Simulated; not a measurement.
Born–Oppenheimer molecular dynamics of CH4BNSSi (9 atoms, charge 0, multiplicity 1). It starts from a relaxed structure.

All numbers below come from an electronic-structure code, UKS PBE0-D4/STO-3G.

```json
{
 "ensemble": "NVT, Nosé–Hoover chain",
 "time step": "0.25 fs",
 "steps asked": "207",
 "set temperature": "2000 K",
 "thermostat": "time constant 100 fs, chain length 1",
 "seed": "472792"
}
```

Frames 0.25 fs apart, positions in Å, forces in eV/Å.

Velocities at 30 fs (Å/ps):

```
B -2.87 -4.91 7.54
Si 3.30 3.44 -9.22
S -3.35 -0.08 7.09
C 2.93 1.72 -10.52
N 3.59 0.26 1.85
H -20.36 13.41 9.66
H -10.60 -30.86 2.63
H -19.32 -54.24 50.88
H 10.97 6.85 -13.08
```

```xyz
9
Properties=species:S:1:pos:R:3:forces:R:3 time_fs=30 energy_less_start_eV=1.029 T=901
B -1.424 0.686 0.827 -0.38 -0.86 1.71
Si 0.163 -0.589 0.725 -0.60 2.93 -1.85
S 0.947 -1.559 -1.071 0.01 2.69 -1.06
C 1.281 0.062 -1.917 -1.25 -5.86 3.13
N 1.441 1.041 -2.538 0.57 2.89 -1.73
H -1.986 1.283 -0.024 0.44 -0.25 -0.13
H -1.864 0.910 1.978 0.91 -0.36 -1.79
H 0.380 -1.247 1.916 0.08 -1.64 1.39
H 1.187 0.418 0.781 0.22 0.45 0.33
9
Properties=species:S:1:pos:R:3:forces:R:3 time_fs=30.25 energy_less_start_eV=0.999 T=934
B -1.425 0.685 0.829 -0.44 -0.81 1.56
Si 0.164 -0.588 0.723 -0.50 2.67 -1.26
S 0.946 -1.559 -1.069 0.04 2.68 -1.14
C 1.282 0.062 -1.919 -1.30 -6.09 3.29
N 1.442 1.041 -2.538 0.61 3.10 -1.85
H -1.991 1.286 -0.022 0.50 -0.31 -0.05
H -1.866 0.902 1.978 0.91 -0.34 -1.74
H 0.375 -1.261 1.929 0.00 -1.31 0.83
H 1.190 0.420 0.777 0.18 0.40 0.36
9
Properties=species:S:1:pos:R:3:forces:R:3 time_fs=30.5 energy_less_start_eV=0.976 T=960
B -1.426 0.684 0.831 -0.48 -0.77 1.40
Si 0.164 -0.587 0.720 -0.41 2.43 -0.68
S 0.945 -1.559 -1.067 0.07 2.67 -1.22
C 1.282 0.062 -1.921 -1.33 -6.25 3.40
N 1.442 1.041 -2.538 0.63 3.24 -1.94
H -1.996 1.289 -0.019 0.56 -0.37 0.03
H -1.868 0.894 1.977 0.89 -0.31 -1.66
H 0.370 -1.276 1.943 -0.07 -0.99 0.30
H 1.193 0.422 0.774 0.15 0.35 0.38
9
Properties=species:S:1:pos:R:3:forces:R:3 time_fs=30.75 energy_less_start_eV=0.961 T=978
B -1.427 0.682 0.833 -0.51 -0.74 1.22
Si 0.165 -0.586 0.718 -0.32 2.19 -0.14
S 0.944 -1.559 -1.066 0.09 2.65 -1.30
C 1.283 0.062 -1.924 -1.35 -6.34 3.48
N 1.443 1.041 -2.538 0.65 3.32 -1.99
H -2.000 1.292 -0.017 0.62 -0.42 0.10
H -1.869 0.886 1.975 0.86 -0.28 -1.56
H 0.365 -1.291 1.957 -0.13 -0.68 -0.20
H 1.196 0.424 0.772 0.10 0.30 0.40
9
Properties=species:S:1:pos:R:3:forces:R:3 time_fs=31 energy_less_start_eV=0.953 T=987
B -1.427 0.681 0.835 -0.53 -0.71 1.01
Si 0.166 -0.585 0.715 -0.24 1.98 0.37
S 0.943 -1.559 -1.064 0.12 2.63 -1.38
C 1.283 0.061 -1.926 -1.36 -6.36 3.50
N 1.444 1.042 -2.537 0.65 3.33 -2.00
H -2.004 1.295 -0.015 0.67 -0.47 0.17
H -1.870 0.877 1.972 0.81 -0.25 -1.43
H 0.360 -1.307 1.970 -0.18 -0.38 -0.66
H 1.199 0.426 0.769 0.06 0.24 0.42
9
Properties=species:S:1:pos:R:3:forces:R:3 time_fs=31.25 energy_less_start_eV=0.953 T=988
B -1.428 0.680 0.837 -0.52 -0.69 0.79
Si 0.167 -0.584 0.713 -0.18 1.78 0.84
S 0.943 -1.558 -1.062 0.14 2.60 -1.45
C 1.284 0.060 -1.927 -1.36 -6.30 3.48
N 1.445 1.043 -2.537 0.64 3.27 -1.96
H -2.008 1.297 -0.012 0.72 -0.52 0.23
H -1.870 0.869 1.968 0.76 -0.22 -1.28
H 0.355 -1.323 1.984 -0.22 -0.10 -1.08
H 1.202 0.429 0.767 0.01 0.18 0.44
9
Properties=species:S:1:pos:R:3:forces:R:3 time_fs=31.5 energy_less_start_eV=0.959 T=982
B -1.429 0.678 0.840 -0.50 -0.68 0.55
Si 0.168 -0.583 0.711 -0.12 1.60 1.26
S 0.942 -1.558 -1.061 0.16 2.57 -1.52
C 1.284 0.059 -1.929 -1.34 -6.18 3.42
N 1.446 1.043 -2.537 0.62 3.15 -1.89
H -2.011 1.299 -0.009 0.76 -0.56 0.28
H -1.870 0.860 1.964 0.70 -0.18 -1.10
H 0.350 -1.339 1.996 -0.24 0.15 -1.46
H 1.205 0.432 0.765 -0.03 0.12 0.46
9
Properties=species:S:1:pos:R:3:forces:R:3 time_fs=31.75 energy_less_start_eV=0.970 T=971
B -1.430 0.677 0.842 -0.46 -0.69 0.30
Si 0.168 -0.581 0.708 -0.07 1.45 1.64
S 0.941 -1.558 -1.059 0.18 2.54 -1.59
C 1.284 0.057 -1.931 -1.31 -5.98 3.31
N 1.448 1.044 -2.537 0.59 2.96 -1.77
H -2.014 1.301 -0.006 0.79 -0.59 0.32
H -1.870 0.851 1.959 0.62 -0.14 -0.89
H 0.345 -1.355 2.008 -0.26 0.38 -1.79
H 1.208 0.435 0.763 -0.08 0.07 0.47
9
Properties=species:S:1:pos:R:3:forces:R:3 time_fs=32 energy_less_start_eV=0.986 T=954
B -1.431 0.675 0.844 -0.40 -0.70 0.03
Si 0.169 -0.580 0.706 -0.04 1.31 1.98
S 0.940 -1.558 -1.058 0.20 2.50 -1.65
C 1.285 0.056 -1.932 -1.27 -5.72 3.17
N 1.449 1.046 -2.537 0.55 2.71 -1.62
H -2.016 1.302 -0.003 0.81 -0.61 0.35
H -1.869 0.842 1.953 0.54 -0.10 -0.66
H 0.339 -1.371 2.019 -0.27 0.59 -2.07
H 1.211 0.438 0.762 -0.12 0.01 0.49
9
Properties=species:S:1:pos:R:3:forces:R:3 time_fs=32.25 energy_less_start_eV=1.005 T=934
B -1.432 0.674 0.847 -0.32 -0.71 -0.25
Si 0.170 -0.579 0.704 -0.01 1.19 2.27
S 0.939 -1.557 -1.056 0.22 2.45 -1.72
C 1.285 0.053 -1.933 -1.22 -5.40 2.99
N 1.450 1.047 -2.538 0.50 2.41 -1.43
H -2.018 1.303 0.000 0.83 -0.63 0.37
H -1.867 0.834 1.947 0.44 -0.05 -0.41
H 0.334 -1.387 2.029 -0.27 0.78 -2.32
H 1.214 0.440 0.761 -0.17 -0.04 0.50
9
Properties=species:S:1:pos:R:3:forces:R:3 time_fs=32.5 energy_less_start_eV=1.026 T=911
B -1.433 0.672 0.849 -0.22 -0.74 -0.54
Si 0.171 -0.578 0.702 0.01 1.09 2.53
S 0.938 -1.557 -1.054 0.24 2.41 -1.77
C 1.285 0.051 -1.934 -1.17 -5.02 2.78
N 1.451 1.048 -2.538 0.45 2.06 -1.22
H -2.019 1.304 0.003 0.84 -0.63 0.38
H -1.866 0.825 1.941 0.33 -0.01 -0.15
H 0.328 -1.402 2.037 -0.27 0.95 -2.53
H 1.217 0.443 0.760 -0.21 -0.10 0.51
9
Properties=species:S:1:pos:R:3:forces:R:3 time_fs=32.75 energy_less_start_eV=1.049 T=887
B -1.434 0.670 0.851 -0.11 -0.78 -0.83
Si 0.171 -0.576 0.700 0.02 1.01 2.76
S 0.938 -1.556 -1.053 0.26 2.36 -1.83
C 1.285 0.048 -1.935 -1.10 -4.60 2.54
N 1.452 1.049 -2.538 0.38 1.66 -0.99
H -2.019 1.304 0.007 0.83 -0.63 0.38
H -1.864 0.816 1.934 0.22 0.03 0.14
H 0.322 -1.416 2.043 -0.26 1.10 -2.70
H 1.220 0.446 0.759 -0.25 -0.14 0.52
```

Of the whole run (52 fs, mean temperature of the second half 1083 K): The conserved energy stayed within 0.29 meV per atom of its start (net change 0.09 meV per atom), so the integration is sound. The mean temperature of the second half is 46 % below the set value. A run of 0.052 ps of so small a system gives no equilibrium averages. Limits of this set-up: minimal basis.

Run time: 8.6 min on 1 thread of Arm Neoverse V2, on a shared host, peak memory 0.13 GiB.
